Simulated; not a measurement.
Stepwise reaction of `C[S][Mg][S]C` with ammonia, as a gas-phase model of exchange steps in deposition or etching. ΔE in kJ/mol; ΔG adds harmonic PBE0-D4 terms to CCSD(T)/CBS, at 1 bar.

Isolated molecules relaxed with PBE0-D4/def2-TZVP; ΔE leaves out vibrations. CCSD(T)/CBS adds triple-zeta CCSD(T) − MP2 to the extrapolated MP2 energy (def2 sets, frozen cores). This one scheme is used for every species. DFT in def2-TZVPP. B3LYP here is the variant with VWN-RPA as its local correlation; programs differ in this. For Mg outer-core shells are correlated without core-valence functions, which leaves a few kJ/mol of doubt a bond. Each species was taken in one conformer, which may not be the lowest.

```json
{"step": "2", "reaction": "`C[S][Mg][NH2]` + NH₃ → `[NH2][Mg][NH2]` + CH₃SH", "PBE-D4": "61.9", "B3LYP-D4": "58.0", "ωB97M-V": "57.6", "CCSD(T)/CBS": "59.5", "ΔG(400 K)": "52.5"}
```

Problem. Give the row of step 1, `C[S][Mg][S]C` + NH₃ → `C[S][Mg][NH2]` + CH₃SH. (An estimate is asked.)

Solution. Computed: 
```json
{"step": "1", "reaction": "`C[S][Mg][S]C` + NH₃ → `C[S][Mg][NH2]` + CH₃SH", "PBE-D4": "61.2", "B3LYP-D4": "57.0", "ωB97M-V": "56.1", "CCSD(T)/CBS": "58.6", "ΔG(400 K)": "44.4"}
```

Problem. By hand: ΔE of the 2 steps together at CCSD(T)/CBS.

Solution. (58.6) + (59.5) = 118.1 kJ/mol, or 59.0 kJ/mol a step.

In ΔE the steps differ by no more than 0.9 kJ/mol. All are uphill at CCSD(T)/CBS. ΔG lies between 44.4 and 52.5 kJ/mol a step. PBE-D4 differs from CCSD(T)/CBS by 2.4 to 2.6 kJ/mol a step. Isolated molecules leave out the surface, adducts and barriers. Largest T1 diagnostic: 0.009.

Wall times of runs on species here (4 to 11 atoms): PBE-D4/def2-TZVPP single point (5 runs), 0.4 to 2.8 s each; B3LYP-D4/def2-TZVPP single point (5 runs), 0.5 to 4.3 s each; PBE0-D4/def2-TZVP relaxation (5 runs), 2.4 to 74 s each; PBE0-D4/def2-TZVP vibrational analysis (5 runs), 7.5 s to 2.2 min each. They ran on 2 to 4 threads of AMD EPYC 7R13 or Intel Xeon 6975P-C (where recorded). Some hosts were shared, and the program was a development build.
